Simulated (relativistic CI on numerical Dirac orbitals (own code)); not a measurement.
Forbidden transitions in Ds LI

These numbers are calculated, not measured: Dirac-Coulomb-Breit CI, orbitals from a KLI potential per configuration, QED by a radiative potential, unscaled Slater integrals (own radial code, finite nucleus).

Configuration list (outside the closed core [Kr]): 4d10 4f14, 4d10 4f13 5s, 4d10 4f12 5s2, 4d10 4f13 5p, 4d10 4f12 5s 5p, 4d9 4f14 5s, 4d10 4f13 5d, 4d9 4f13 5s2, 4d10 4f12 5s 5d, 4d10 4f12 5p2, 4d10 4f13 5f, 4d9 4f13 5s 5p, 4d9 4f14 5p, 4d10 4f12 5p 5d, 4d10 4f13 6s, 4d10 4f13 5g. Levels of other configurations are missing.

```csv
λ vac (nm),Lower,Upper,Type,A (s⁻¹),log gf
1.6310,4d10 4f13 5s 3F°_4 [2],4d10 4f12 5s 5p 3P°_2 [131],E2,5.75e+08,-3.94
1.6458,4d10 4f13 5s 3F°_4 [2],4d10 4f12 5s 5p 3H°_6 [127],E2,7.57e+07,-4.40
1.6473,4d10 4f13 5s 1F°_3 [3],4d10 4f12 5s 5p 3F°_2 [129],E2,4.78e+08,-4.01
1.6480,4d10 4f13 5s 3F°_4 [2],4d10 4f12 5s 5p 3F°_4 [125],E2,4.21e+08,-3.81
1.6490,4d10 4f13 5s 3F°_3 [5],4d10 4f12 5s 5p 1F°_3 [168],E2,5.03e+08,-3.84
1.6511,4d10 4f13 5s 3F°_4 [2],4d10 4f12 5s 5p 3G°_4 [124],E2,1.76e+08,-4.19
1.6539,4d10 4f13 5s 1F°_3 [3],4d10 4f12 5s 5p 3G°_4 [124],E2,9.35e+08,-3.46
1.6583,4d10 4f13 5s 3F°_2 [4],4d10 4f12 5s 5p 5G°_3 [154],E2,3.42e+08,-4.01
2.2417,4d10 4f13 5s 3F°_2 [4],4d10 4f12 5s 5p 3P°_0 [93],E2,1.02e+08,-5.11
2.3002,4d10 4f13 5s 3F°_4 [2],4d10 4f12 5s 5p 3K°_6 [63],E2,5.49e+07,-4.25
2.3533,4d10 4f13 5s 3F°_4 [2],4d10 4f12 5s 5p 5I°_5 [49],E2,2.69e+07,-4.61
2.5658,4d10 4f13 5s 3F°_2 [4],4d10 4f12 5s 5p 3P°_0 [45],E2,1.18e+06,-6.93
3.6159,4d10 4f13 5p 3F_2 [9],4d10 4f12 5s2 1S_0 [30],E2,5.88e+04,-7.94
3.7033,4d10 4f13 5p 3D_3 [6],4d10 4f12 5s2 3P_1 [27],E2,3.27e+04,-7.69
3.7551,4d10 4f13 5p 3G_4 [7],4d10 4f12 5s2 1I_6 [26],E2,3.05e+04,-7.08
3.7581,4d10 4f13 5p 3D_3 [6],4d10 4f12 5s2 3P_2 [25],E2,2.65e+04,-7.55
3.8685,4d10 4f13 5p 3G_3 [8],4d10 4f12 5s2 3H_4 [28],E2,3.42e+04,-7.16
3.8954,4d10 4f13 5p 3G_4 [7],4d10 4f12 5s2 3H_5 [22],E2,1.75e+04,-7.36
4.3490,4d10 4f13 5p 3G_4 [7],4d10 4f12 5s2 3H_6 [15],E2,1.33e+02,-9.31
4.5286,4d10 4f13 5p 3F_2 [9],4d10 4f12 5s2 3P_0 [21],E2,1.31e+03,-9.39
4.8901,4d10 4f12 5s 5p 5G°_6 [31],4d10 4f12 5s 5p 5I°_8 [120],E2,2.32e+07,-3.85
4.8960,4d10 4f12 5s 5p 3K°_6 [63],4d10 4f12 5s 5p 3K°_8 [175],E2,1.44e+07,-4.05
4.9179,4d10 4f12 5s 5p 3D°_1 [41],4d10 4f12 5s 5p 3P°_0 [136],M1,6.53e+07,-4.63
4.9236,4d10 4f12 5s 5p 3F°_2 [43],4d10 4f12 5s 5p 3P°_0 [136],E2,2.81e+07,-4.99
5.0408,4d10 4f12 5s 5p 3K°_7 [69],4d10 4f12 5s 5p 3K°_8 [175],E2,9.33e+06,-4.22
5.0408,4d10 4f12 5s 5p 3K°_7 [69],4d10 4f12 5s 5p 3K°_8 [175],M1,6.41e+07,-3.38
5.0438,4d10 4f12 5s 5p 3I°_7 [33],4d10 4f12 5s 5p 5I°_8 [120],E2,9.58e+06,-4.21
5.0438,4d10 4f12 5s 5p 3I°_7 [33],4d10 4f12 5s 5p 5I°_8 [120],M1,6.38e+07,-3.38
5.0438,4d10 4f12 5s 5p 3H°_6 [70],4d10 4f12 5s 5p 3K°_8 [175],E2,1.50e+07,-4.01
5.0554,4d10 4f12 5s 5p 3H°_6 [34],4d10 4f12 5s 5p 5I°_8 [120],E2,7.63e+06,-4.30
27.496,4d10 4f12 5s2 3H_6 [15],4d10 4f12 5s2 1I_6 [26],M1,1.06e+05,-4.81
28.033,4d10 4f12 5s2 3P_1 [27],4d10 4f12 5s2 1S_0 [30],M1,1.05e+06,-4.91
32.301,4d10 4f12 5s2 1D_2 [20],4d10 4f12 5s2 3P_1 [27],M1,1.93e+05,-5.04
34.837,4d10 4f12 5s2 3H_5 [22],4d10 4f12 5s2 3H_4 [28],M1,5.36e+05,-4.06
35.273,4d10 4f13 5s 3F°_4 [2],4d10 4f13 5s 3F°_3 [5],M1,3.15e+05,-4.39
35.930,4d10 4f12 5s2 3F_4 [18],4d10 4f12 5s2 3F_3 [24],M1,3.34e+05,-4.34
36.579,4d10 4f13 5s 1F°_3 [3],4d10 4f13 5s 3F°_3 [5],M1,1.13e+04,-5.80
36.692,4d10 4f12 5s2 3F_4 [18],4d10 4f12 5s2 1G_4 [23],M1,2.02e+05,-4.44
37.003,4d10 4f12 5s2 1D_2 [20],4d10 4f12 5s2 3P_2 [25],M1,2.71e+05,-4.56
37.349,4d10 4f12 5s2 3H_6 [15],4d10 4f12 5s2 3H_5 [22],M1,4.66e+05,-3.97
37.720,4d10 4f13 5s 1F°_3 [3],4d10 4f13 5s 3F°_2 [4],M1,3.07e+05,-4.49
37.795,4d10 4f12 5s2 1G_4 [23],4d10 4f12 5s2 3H_4 [28],M1,1.26e+05,-4.62
39.988,4d10 4f12 5s2 3F_4 [18],4d10 4f12 5s2 3H_5 [22],M1,1.53e+04,-5.39
47.105,4d10 4f12 5s2 1D_2 [20],4d10 4f12 5s2 3F_3 [24],M1,4.39e+04,-4.99
49.840,4d10 4f12 5s2 3P_0 [21],4d10 4f12 5s2 3P_1 [27],M1,8.17e+04,-5.04
```

Terms are leading LS components. Brackets give the number of a level in order of energy, since labels repeat. The list gives strong lines, with weight on those to low levels, among the lowest 200 of 1519 levels, so that lines to higher ones, which can be the strongest, are missing. Levels whose partners in the same complex of configurations lie outside the list can be far off, and so can their lines. Rates are taken at the computed energies, electric ones in the length gauge.

At this charge energies of transitions that change n are usually good to better than 1 %, and those within a shell (Δn = 0) to a few per cent.

Q: From the table, what is the radiative lifetime of 4d10 4f12 5s 5p 5I°_8?

A: The listed rates from this level add up to about 1.04e+08 s⁻¹, 100 % of its decay; with all channels τ = 9.58e-09 s.

LS names give the leading component of a level, which can be under half, so a name can repeat, a term be missing and a line seem to break the LS rules.

The calculation behind this took 1.1 s of wall time on one thread (processor not recorded).
